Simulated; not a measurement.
The numbers below are computed, except where a source is named.
Lr XCV, 9 electrons, occupied as [He] 2p5 3s2 (not the ground configuration). Level of theory: Dirac Kohn-Sham, LDA (Slater exchange, Perdew-Wang correlation), spin-unpolarised, spherical densities, point nucleus; open shells fill j = l - 1/2 first (a radial shooting solver on a logarithmic mesh with Libxc functionals).

Normalised radial functions P(r) = r R(r) (large component), r in bohr:

r	2p1/2	2p3/2	3s1/2
0.0008291	0.3349	0.0235	0.7992
0.00092	0.3630	0.0283	0.8449
0.001021	0.3938	0.0342	0.8919
0.001133	0.4277	0.0412	0.9400
0.001257	0.4650	0.0497	0.9887
0.001395	0.5061	0.0598	1.0378
0.00156	0.5551	0.0730	1.0904
0.001731	0.6056	0.0877	1.1385
0.001921	0.6614	0.1054	1.1850
0.002131	0.7231	0.1264	1.2290
0.002365	0.7915	0.1515	1.2696
0.002624	0.8673	0.1813	1.3055
0.002911	0.9512	0.2167	1.3354
0.003256	1.0517	0.2620	1.3588
0.003613	1.1553	0.3120	1.3707
0.004009	1.2698	0.3708	1.3710
0.004449	1.3961	0.4398	1.3574
0.004936	1.5350	0.5203	1.3276
0.005477	1.6874	0.6139	1.2792
0.006078	1.8538	0.7221	1.2095
0.006798	2.0492	0.8570	1.1080
0.007543	2.2457	1.0009	0.9866
0.00837	2.4563	1.1642	0.8372
0.009287	2.6800	1.3479	0.6586
0.01031	2.9151	1.5529	0.4504
0.01143	3.1587	1.7792	0.2134
0.01269	3.4072	2.0259	-0.0498
0.01419	3.6745	2.3122	-0.3577
0.01575	3.9155	2.5936	-0.6588
0.01747	4.1417	2.8848	-0.9647
0.01939	4.3440	3.1789	-1.2627
0.02151	4.5121	3.4668	-1.5374
0.02387	4.6353	3.7377	-1.7705
0.02649	4.7027	3.9789	-1.9416
0.02963	4.7013	4.1893	-2.0323
0.03287	4.6226	4.3235	-2.0079
0.03648	4.4642	4.3849	-1.8615
0.04047	4.2251	4.3621	-1.5817
0.04491	3.9097	4.2474	-1.1664
0.04983	3.5278	4.0388	-0.6250
0.05529	3.0950	3.7406	0.0193
0.06185	2.5954	3.3332	0.7849
0.06862	2.1252	2.8954	1.5081
0.07614	1.6735	2.4258	2.1818
0.08449	1.2617	1.9526	2.7443
0.09375	0.9064	1.5034	3.1407
0.104	0.6171	1.1019	3.3326
0.1154	0.3957	0.7646	3.3059
0.1291	0.2277	0.4820	3.0501
0.1433	0.1262	0.2926	2.6475
0.159	0.0644	0.1648	2.1503
0.1764	0.0300	0.0854	1.6284
0.1957	0.0126	0.0403	1.1443
0.2172	0.0047	0.0172	0.7417
0.241	0.0016	0.0065	0.4403
0.2695	0.0004	0.0020	0.2256
0.2991	0.0001	0.0006	0.1086
0.3318	0.0000	0.0001	0.0465
0.3682	0.0000	0.0000	0.0175

2p1/2: eigenvalue -40369 eV, 0 radial nodes, <r> = 0.0364 bohr, 90 % of the charge inside 0.0626 bohr. 2p3/2: eigenvalue -33147 eV, 0 radial nodes, <r> = 0.0477 bohr, 90 % of the charge inside 0.0773 bohr. 3s1/2: eigenvalue -16851.7 eV, 2 radial nodes at r = 0.0124, 0.0551 bohr, <r> = 0.113 bohr, 90 % of the charge inside 0.167 bohr.

Timing: the run behind this took 0.06 s of wall time on one thread (processor not recorded).
